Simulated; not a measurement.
Cm V, configuration [Rn] 5f6.

Method: scalar-relativistic Kohn-Sham, exchange-only LDA, spin-polarised, spherical densities, point nucleus; open shells are filled with parallel spins first (spin-orbit coupling, left out, can overturn this in heavy ions); computed with a radial shooting solver on a logarithmic mesh with Libxc functionals.

Energy parts (hartree):
| part | energy |
|---|---|
| total | -31197.6330 |
| kinetic | 37478.8813 |
| electron-nucleus | -79580.7307 |
| Hartree | 11387.8226 |
| exchange | -483.6061 |

Orbitals (lengths in bohr, moments of r in powers of bohr; <r^-3> diverges for s and p1/2; r(max) is where P^2 peaks):
\begin{tabular}{lrrrrrr}
orbital & occ. & eigenvalue (hartree) & <r> & <r^-3> & r(max) & <r^4> \\ \hline
1s down & 1 & -4738.038 & 0.01278 & - & 0.007493 & 1.550e-07 \\
1s up & 1 & -4738.038 & 0.01278 & - & 0.007493 & 1.550e-07 \\
2s up & 1 & -901.8870 & 0.05366 & - & 0.04514 & 0.00002079 \\
2s down & 1 & -901.8854 & 0.05366 & - & 0.04514 & 0.00002079 \\
2p up & 3 & -737.1300 & 0.05066 & 57070 & 0.03910 & 0.00001987 \\
2p down & 3 & -737.1286 & 0.05066 & 57070 & 0.03910 & 0.00001987 \\
3s up & 1 & -231.9881 & 0.1386 & - & 0.1282 & 0.0007325 \\
3s down & 1 & -231.9598 & 0.1386 & - & 0.1282 & 0.0007324 \\
3p up & 3 & -186.7674 & 0.1439 & 14070 & 0.1321 & 0.0009057 \\
3p down & 3 & -186.7380 & 0.1439 & 14080 & 0.1321 & 0.0009056 \\
3d up & 5 & -150.2739 & 0.1312 & 1501 & 0.1082 & 0.0007030 \\
3d down & 5 & -150.2500 & 0.1312 & 1501 & 0.1082 & 0.0007029 \\
4s up & 1 & -61.71591 & 0.2988 & - & 0.2847 & 0.01449 \\
4s down & 1 & -61.69469 & 0.2988 & - & 0.2847 & 0.01449 \\
4p up & 3 & -46.98220 & 0.3240 & 3788 & 0.3067 & 0.02064 \\
4p down & 3 & -46.96240 & 0.3240 & 3788 & 0.3067 & 0.02062 \\
4d up & 5 & -33.11917 & 0.3353 & 371.3 & 0.3093 & 0.02558 \\
4d down & 5 & -33.09726 & 0.3353 & 371.3 & 0.3093 & 0.02553 \\
4f up & 7 & -18.74265 & 0.3276 & 84.52 & 0.2660 & 0.02747 \\
4f down & 7 & -18.71207 & 0.3275 & 84.55 & 0.2661 & 0.02734 \\
5s up & 1 & -15.24124 & 0.6129 & - & 0.5847 & 0.2462 \\
5s down & 1 & -15.14171 & 0.6114 & - & 0.5838 & 0.2438 \\
5p up & 3 & -10.58109 & 0.6925 & 946.0 & 0.6526 & 0.4117 \\
5p down & 3 & -10.45577 & 0.6905 & 954.9 & 0.6511 & 0.4072 \\
5d up & 5 & -5.93855 & 0.8034 & 77.15 & 0.7319 & 0.8020 \\
5d down & 5 & -5.79126 & 0.8011 & 78.00 & 0.7294 & 0.7968 \\
6s up & 1 & -3.49568 & 1.317 & - & 1.220 & 5.266 \\
6s down & 1 & -3.35588 & 1.329 & - & 1.224 & 5.502 \\
6p up & 3 & -2.31959 & 1.597 & 169.5 & 1.451 & 11.70 \\
6p down & 3 & -2.21338 & 1.624 & 160.4 & 1.465 & 12.60 \\
5f up & 6 & -1.70026 & 1.143 & 9.354 & 0.9100 & 4.454 \\
5f down & 0 & -1.55163 & 1.165 & 9.182 & 0.9080 & 5.073 \\
6d up & 0 & -1.24319 & 2.189 & 9.167 & 1.927 & 43.40 \\
6d down & 0 & -1.18606 & 2.254 & 8.278 & 1.974 & 48.91 \\
7s up & 0 & -1.17195 & 2.843 & - & 2.672 & 110.3 \\
7s down & 0 & -1.13988 & 2.894 & - & 2.718 & 118.7 \\
\end{tabular}

The highest occupied level is 5f up at -46.266 eV. For comparison, the ionisation energy in NIST's Atomic Spectra Database is 51 eV (theoretical). In exact Kohn-Sham theory the highest level is minus the ionisation energy, but local and semilocal functionals leave it too shallow, through self-interaction and a potential that decays too fast; potentials with the right tail come closer. Spin moment in Bohr magnetons: 6. The density falls to 0.001 e/bohr^3 at r = 3.29 bohr. Summed over all electrons, <r^2> = 46.34 bohr^2, which gives a Langevin (diamagnetic) susceptibility term of -36.7 x 10^-6 cm^3/mol.

Timing: the run behind this took 0.49 s (wall time) on one thread (processor not recorded).
